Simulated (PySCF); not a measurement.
Compound: C₄H₃FGeN₂.
Numbering: `[N:1]#[C:2]/[CH:3]=[C:4](\[F:5])[GeH2:6][C:7]#[N:8]` (hydrogens: H9 on C3; H10, H11 on Ge6)

Torsions of this conformer, `[N:1]#[C:2]/[CH:3]=[C:4](\[F:5])[GeH2:6][C:7]#[N:8]`: C3–C4–Ge6–C7 -6°.

The closed-shell ground state was solved at several levels (PySCF, density fitting, gas phase). Geometry: GFN2-xTB, one conformer, isolated molecule. The calculation is non-relativistic and has no spin–orbit coupling, an omission that weighs most on germanium.

```
              level  basis functions  total energy (Eh)  HOMO (eV)  LUMO (eV)  gap (eV)  dipole (D)
CAM-B3LYP/def2-SVPD              205         -2439.9572      -9.98      -1.19      8.79        4.31
      PBE0/pcSseg-1              175         -2439.5849      -8.63      -2.25      6.38        4.29
```

(1) Estimate the row for B3LYP/pcJ-1 (pcSseg-1 on Ge), a basis of 260 functions; the other rows only guide the guess.

(2) Over all these levels, which gives the widest orbital gap and which the narrowest?

(3) How far do the dipole and the HOMO energy spread over the levels?

Results:

(1) Total energy -2440.3527 Eh, HOMO -8.39 eV, LUMO -2.43 eV, gap 5.96 eV, dipole 4.24 D.

(2) CAM-B3LYP/def2-SVPD (range-separated hybrid) has the widest, 8.79 eV, and B3LYP/pcJ-1 (pcSseg-1 on Ge) (global hybrid, 20 % exact exchange) the narrowest, 5.96 eV. Functional and basis both differ between the two, so the spread mixes both effects.

(3) The dipole runs from 4.24 to 4.31 D (mean 4.28 D) and the HOMO from -9.98 to -8.39 eV.

Time and hardware: 3 timed runs behind this (inputs of 11 atoms) took 54 s to 2.3 min of wall time each, on one thread of Arm Neoverse N1. Among them: PBE0/pcSseg-1 NMR shielding, 54 s; TDDFT CAM-B3LYP/def2-SVPD, 88 s. This isn't a like-for-like benchmark. The hosts were shared, so the times are rough.
